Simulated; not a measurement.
## What each rung costs, and what it gives

Saddle point of CH₄Cl₂Ge, closed shell (GeCl₂ + CH₄ → CH₃ClGe ([CH3][Ge][Cl]) + HCl; bonds formed: Ge1–C5, Cl2–H4; bonds broken: Ge1–Cl2, H4–C5), PBE0-D4/def2-TZVP structure:

```
8
angstrom
Ge 0.9919 -1.1429 0.1262
Cl -1.2204 -1.3762 1.3998
Cl 0.1998 -1.7753 -1.8320
H -0.6898 -0.2138 0.6763
C 0.1957 0.8416 -0.0081
H 0.8389 1.0848 -0.8613
H 0.4931 1.4534 0.8447
H -0.8092 1.1284 -0.3458
```

Barriers are electronic and count from the start structure reached by relaxing down the imaginary mode.

Computed with an electronic-structure code (basis: as named in each row); correlated methods freeze the cores. Filled d shells of the heavier atoms are correlated. The def2 sets are not built for correlating such inner shells, so the correlated values are less sure here. B3LYP uses VWN-RPA correlation. Extrapolation: Hartree–Fock as exp(−7.88 √X), correlation as X^−2.97.

Times are rough, for one single point on 4 threads of a shared host (Arm Neoverse V1).

The estimate by CCSD(T) at an estimated basis limit (MP2 extrapolated from triple and quadruple zeta, plus CCSD(T) − MP2 in triple zeta) is 186.3 kJ/mol.

| method | basis | time (s) | barrier (kJ/mol) | method less estimate |
| --- | --- | --- | --- | --- |
| HF | STO-3G | under 1 | 325.5 | 139.3 |
| PBE-D4 | STO-3G | under 1 | 199.2 | 12.9 |
| SPW92 | def2-SVP | under 1 | 120.7 | -65.6 |
| PBE-D4 | def2-SVP | under 1 | 155.3 | -31.0 |
| B3LYP-D4 | 6-31G | under 1 | 200.0 | 13.7 |
| SPW92 | def2-TZVPP | 1 | 122.9 | -63.4 |
| PBE0-D4 | def2-SVP | 1 | 168.8 | -17.4 |
| PBE-D4 | def2-TZVPP | 2 | 158.4 | -27.9 |
| BLYP-D4 | def2-TZVPP | 2 | 182.2 | -4.1 |
| B3LYP-D4 | def2-TZVPP | 2 | 190.4 | 4.1 |
| BHLYP-D4 | def2-TZVPP | 3 | 207.6 | 21.3 |
| PBE0-D4 | def2-TZVPP | 3 | 170.5 | -15.7 |
| CAM-B3LYP-D4 | def2-TZVPP | 3 | 193.2 | 7.0 |
| CCSD(T) | def2-SVP | 4 | 206.0 | 19.7 |
| r2SCAN-D4 | def2-TZVPP | 4 | 168.0 | -18.2 |
| RPA on PBE | def2-TZVPP | 4 | 188.7 | 2.5 |
| r2SCAN0-D4 | def2-TZVPP | 5 | 177.0 | -9.3 |
| wB97M-V | def2-SVP | 5 | 180.9 | -5.4 |
| B2PLYP | def2-TZVPP | 5 | 192.9 | 6.6 |
| PBE-QIDH | def2-TZVPP | 5 | 178.9 | -7.4 |
| wB97X-V | def2-TZVPP | 7 | 190.0 | 3.7 |
| B97M-V | def2-TZVPP | 8 | 191.5 | 5.2 |
| wB97M-V | def2-TZVPP | 8 | 186.8 | 0.5 |
| MP2 | def2-QZVPP | 17 | 177.5 | -8.8 |
| CCSD(T) | def2-TZVPP | 100 | 188.6 | 2.3 |

All methods are single points on the PBE0-D4 structures.

No T1 diagnostic of these runs exceeds 0.012.

Labels in which every atom is bracketed show which atoms are joined, not bond orders.
